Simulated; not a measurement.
Values are calculated unless marked as measured or tabulated.
Al2+, 11 electrons, occupied as [Ne] 3s1.

Code: a radial shooting solver on a logarithmic mesh with Libxc functionals. Model: scalar-relativistic Kohn-Sham, r2SCAN, spin-unpolarised, spherical densities, finite nucleus; meta-GGA in the generalised Kohn-Sham scheme; Fermi nuclear charge, rms radius 3.061 fm.

Energy parts (eV):
part                      energy
total                  -6581.528
kinetic                 6594.745
electron-nucleus      -15518.409
Hartree                 2834.391
exchange-correlation    -492.256

Orbitals (lengths in bohr, moments of r in powers of bohr; r(max) is where P^2 peaks; r(90%) holds 90 % of the orbital's charge):
orbital  occ.  eigenvalue (eV)  r(90%)   r(max)    <r^2>   <1/r>
1s          2        -1542.584   0.215  0.07838  0.01946   12.63
2s          2        -132.3750   0.983   0.4954   0.4633   2.353
2p          6         -92.0695    1.01   0.4290   0.4547   2.217
3s          1         -23.6074    3.32    1.942    5.718  0.5979
3p          0         -16.7630    3.80    2.195    7.395  0.5195
3d          0          -8.1093    4.80    2.717    11.64  0.3760

The highest occupied level is 3s at -23.607 eV. For comparison, the ionisation energy in NIST's Atomic Spectra Database is 28.448 eV (measured). In exact Kohn-Sham theory the highest level is minus the ionisation energy, but local and semilocal functionals leave it too shallow, through self-interaction and a potential that decays too fast; potentials with the right tail come closer. The electron density at the nucleus is 1501 e/bohr^3 (large components only). Summed over all electrons, <r^2> = 9.412 bohr^2, which gives a Langevin (diamagnetic) susceptibility term of -7.45 x 10^-6 cm^3/mol.

Beside tabulated values, note that spin-unpolarised runs miss the spin-polarisation part of the exchange energy of open shells.

Cost: the run behind this took 0.07 s (wall time) on one thread (processor not recorded).
